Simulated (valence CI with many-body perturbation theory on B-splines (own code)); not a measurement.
## E1 line list for Pa LIX

Calculated by configuration interaction combined with many-body perturbation theory (CI+MBPT): five valence electrons over a frozen Dirac-Fock core [Ar] 3d10, a basis of 9 s, 9 p, 8 d, 6 f, 3 g, 1 h functions for each j, with the one-electron correlation potential Σ1 (screened to all orders), the two-electron term Σ2, the three-electron term Σ3, Breit, model QED; selected single and double excitations, second order for the rest (own B-spline code, finite nucleus).

No measured spectrum was set against this ion. As an estimate, large intervals hold to a few tenths of a per cent, small ones and those within an open d or f shell to about a per cent. Among the levels kept, up to 350 cm⁻¹ of a level comes from second order outside the variational space, and about a tenth of that is noise between levels of different J, which matters for small intervals.

Lines 51 to 100 of 204 in falling wavelength, among levels below 773.61 eV, chosen from the strongest by gf and those to the six lowest levels. Wavelengths and rates use the calculated energies. Electric multipoles are in the length gauge, E1 and E2 with the static RPA response of the core. Weak lines are less certain than strong ones. Lines between different terms over intervals too small for the method are left out, as are lines whose strength nearly cancels. The highest levels of a list are the least certain.

Levels are named by their leading jj configuration (3d3/2^4 stands for four electrons in 3d with j = 3/2), which in mixed levels can hold well under half, so a name can repeat and another be missing. Letters in brackets count levels of one name in rising energy.

```csv
λ vac (nm),Upper,Lower,A (s⁻¹),log gf,Branch %
8.031,(4s 4p1/2^2 4p3/2 4d5/2) J=7/2 [a],(4s^2 4p1/2 4p3/2 4d5/2) J=9/2,1.89e+10,-0.84,2.1
8.010,(4s 4p1/2^2 4p3/2 4d5/2) J=3/2 [a],(4s^2 4p1/2 4p3/2 4d5/2) J=3/2 [a],1.26e+10,-1.31,1.7
7.847,(4s 4p1/2^2 4p3/2 4d5/2) J=5/2 [b],(4s^2 4p1/2 4p3/2 4d5/2) J=7/2 [b],6.14e+10,-0.47,2.2
7.767,(4s 4p1/2^2 4p3/2 4d5/2) J=5/2 [b],(4s^2 4p1/2 4p3/2 4d5/2) J=5/2 [b],2.16e+10,-0.93,0.8
7.742,(4s 4p1/2^2 4p3/2 4d5/2) J=7/2 [b],(4s^2 4p1/2 4p3/2 4d5/2) J=5/2 [a],8.90e+08,-2.19,0.0
7.691,(4s 4p1/2 4p3/2^3) J=1/2,(4s^2 4p3/2^3) J=3/2,5.71e+10,-0.99,1.1
7.678,(4s 4p1/2^2 4p3/2^2) J=3/2,(4s^2 4p1/2 4p3/2^2) J=5/2,7.11e+10,-0.60,2.5
7.628,(4s 4p1/2 4p3/2^3) J=3/2 [b],(4s^2 4p3/2^3) J=3/2,4.00e+10,-0.86,0.8
7.625,(4s 4p1/2^2 4p3/2 4d5/2) J=7/2 [a],(4s^2 4p1/2 4p3/2 4d5/2) J=7/2 [a],8.93e+09,-1.21,1.0
7.616,(4s 4p1/2^2 4p3/2 4d3/2) J=3/2 [b],(4s^2 4p1/2 4p3/2 4d3/2) J=1/2 [a],1.03e+10,-1.45,0.7
7.614,(4s 4p1/2^2 4p3/2 4d3/2) J=3/2 [b],(4s^2 4p1/2 4p3/2 4d3/2) J=3/2 [a],5.15e+09,-1.75,0.3
7.580,(4s 4p1/2^2 4p3/2 4d5/2) J=7/2 [b],(4s^2 4p1/2 4p3/2 4d5/2) J=9/2,4.82e+10,-0.48,2.0
7.562,(4s 4p1/2^2 4p3/2 4d3/2) J=3/2 [b],(4s^2 4p1/2 4p3/2 4d3/2) J=5/2 [a],3.74e+10,-0.89,2.4
7.541,(4s 4p1/2^2 4p3/2 4d3/2) J=5/2 [b],(4s^2 4p1/2 4p3/2 4d3/2) J=7/2,6.83e+10,-0.46,2.1
7.439,(4s 4p1/2^2 4p3/2^2) J=1/2,(4s^2 4p1/2 4p3/2^2) J=3/2,2.90e+08,-3.32,0.0
7.352,(4s 4p1/2^2 4p3/2^2) J=3/2,(4s^2 4p1/2 4p3/2^2) J=3/2,2.35e+10,-1.12,0.8
7.294,(4s 4p1/2^2 4p3/2 4d5/2) J=3/2 [b],(4s^2 4p1/2 4p3/2 4d5/2) J=5/2 [a],1.51e+10,-1.32,0.6
7.258,(4s 4p1/2^2 4p3/2 4d3/2) J=5/2 [b],(4s^2 4p1/2 4p3/2 4d3/2) J=3/2 [a],5.97e+09,-1.55,0.2
7.248,(4s 4p1/2^2 4p3/2 4d3/2) J=1/2 [b],(4s^2 4p1/2 4p3/2 4d3/2) J=1/2 [a],1.19e+10,-1.73,0.5
7.245,(4s 4p1/2^2 4p3/2 4d3/2) J=1/2 [b],(4s^2 4p1/2 4p3/2 4d3/2) J=3/2 [a],5.29e+10,-1.08,2.0
7.217,(4s 4p1/2^2 4p3/2 4d5/2) J=7/2 [b],(4s^2 4p1/2 4p3/2 4d5/2) J=7/2 [a],2.20e+10,-0.86,0.9
7.051,(4s 4p1/2^2 4p3/2 4d5/2) J=5/2 [b],(4s^2 4p1/2 4p3/2 4d5/2) J=3/2 [a],5.17e+09,-1.64,0.2
6.505,(4s 4p1/2^2 4p3/2 4d3/2) J=5/2 [a],(4s 4p1/2^2 4p3/2^2) J=3/2,9.39e+09,-1.45,10.6
6.475,(4s 4p1/2^2 4p3/2 4d3/2) J=3/2 [a],(4s 4p1/2^2 4p3/2^2) J=3/2,7.17e+09,-1.74,3.7
6.467,(4s^2 4p1/2 4d3/2^2) J=5/2,(4s^2 4p1/2 4p3/2 4d3/2) J=3/2 [b],5.22e+09,-1.71,0.2
6.463,(4s 4p1/2^2 4p3/2 4d3/2) J=1/2 [a],(4s 4p1/2^2 4p3/2^2) J=3/2,1.60e+10,-1.70,21.7
6.410,(4s 4p1/2^2 4p3/2 4d3/2) J=3/2 [a],(4s 4p1/2^2 4p3/2^2) J=1/2,1.09e+10,-1.57,5.7
6.398,(4s 4p1/2^2 4p3/2 4d3/2) J=1/2 [a],(4s 4p1/2^2 4p3/2^2) J=1/2,1.07e+10,-1.88,14.5
6.374,(4s^2 4p1/2 4d3/2^2) J=5/2,(4s^2 4p1/2 4p3/2 4d3/2) J=5/2 [b],1.23e+10,-1.35,0.5
6.214,(4s^2 4p1/2 4p3/2 4d3/2) J=3/2 [a],(4s^2 4p1/2 4p3/2^2) J=1/2,9.01e+09,-1.68,2.8
6.212,(4s^2 4p1/2 4p3/2 4d3/2) J=1/2 [a],(4s^2 4p1/2 4p3/2^2) J=1/2,8.31e+09,-2.02,29.3
5.969,(4s^2 4p1/2 4p3/2 4d3/2) J=5/2 [a],(4s^2 4p1/2 4p3/2^2) J=5/2,2.20e+10,-1.15,79.7
5.937,(4s^2 4p1/2 4p3/2 4d3/2) J=3/2 [a],(4s^2 4p1/2 4p3/2^2) J=5/2,2.45e+10,-1.29,7.7
5.898,(4s 4p1/2^2 4p3/2 4d3/2) J=3/2 [b],(4s 4p1/2^2 4p3/2^2) J=3/2,3.06e+10,-1.19,2.0
5.844,(4s 4p1/2^2 4p3/2 4d3/2) J=3/2 [b],(4s 4p1/2^2 4p3/2^2) J=1/2,1.04e+10,-1.67,0.7
5.816,(4s 4p1/2^2 4p3/2 4d3/2) J=5/2 [a],(4s 4p1/2^2 4p3/2^2) J=5/2,2.44e+10,-1.13,27.5
5.792,(4s 4p1/2^2 4p3/2 4d3/2) J=3/2 [a],(4s 4p1/2^2 4p3/2^2) J=5/2,4.76e+10,-1.02,24.8
5.784,(4s^2 4p1/2 4d3/2^2) J=5/2,(4s^2 4p1/2 4p3/2 4d3/2) J=7/2,6.60e+09,-1.70,0.3
5.773,(4s^2 4p1/2 4d3/2^2) J=1/2,(4s^2 4p1/2 4p3/2 4d3/2) J=1/2 [b],2.86e+10,-1.54,0.5
5.770,(4s^2 4p1/2 4p3/2 4d3/2) J=5/2 [a],(4s^2 4p1/2 4p3/2^2) J=3/2,1.95e+06,-5.23,0.0
5.760,(4s^2 4p1/2 4p3/2 4d3/2) J=7/2,(4s^2 4p1/2 4p3/2^2) J=5/2,4.89e+09,-1.71,99.8
5.743,(4s^2 4p1/2 4d3/2^2) J=1/2,(4s^2 4p1/2 4p3/2 4d3/2) J=3/2 [b],1.31e+10,-1.89,0.2
5.741,(4s^2 4p1/2 4p3/2 4d3/2) J=3/2 [a],(4s^2 4p1/2 4p3/2^2) J=3/2,1.41e+10,-1.55,4.4
5.739,(4s^2 4p1/2 4p3/2 4d3/2) J=1/2 [a],(4s^2 4p1/2 4p3/2^2) J=3/2,1.70e+10,-1.78,59.8
5.731,(4s^2 4p1/2^2 4d3/2) J=3/2,(4s^2 4p1/2^2 4p3/2) J=3/2,4.15e+10,-1.09,100.0
5.683,(4s 4p1/2^2 4p3/2 4d3/2) J=5/2 [b],(4s 4p1/2^2 4p3/2^2) J=3/2,3.56e+09,-1.99,0.1
5.675,(4s 4p1/2^2 4p3/2 4d3/2) J=1/2 [b],(4s 4p1/2^2 4p3/2^2) J=3/2,3.32e+10,-1.49,1.3
5.625,(4s 4p1/2^2 4p3/2 4d3/2) J=7/2,(4s 4p1/2^2 4p3/2^2) J=5/2,6.44e+09,-1.61,7.1
5.625,(4s 4p1/2^2 4p3/2 4d3/2) J=1/2 [b],(4s 4p1/2^2 4p3/2^2) J=1/2,1.50e+10,-1.85,0.6
5.617,(4s^2 4p1/2 4d3/2^2) J=3/2,(4s^2 4p1/2 4p3/2 4d3/2) J=1/2 [b],9.26e+09,-1.76,0.1
```

Question: How does gf follow from A for the line at 7.051 nm?

Answer: gf = 1.4992 × (2J+1)_upper × A / σ², with σ = 1418153 cm⁻¹ and 2J+1 = 6: gf = 0.0231.

Timing: the calculation behind this took 3.5 min of wall time on one thread of Arm Neoverse V2. The host was shared, so the time is rough.
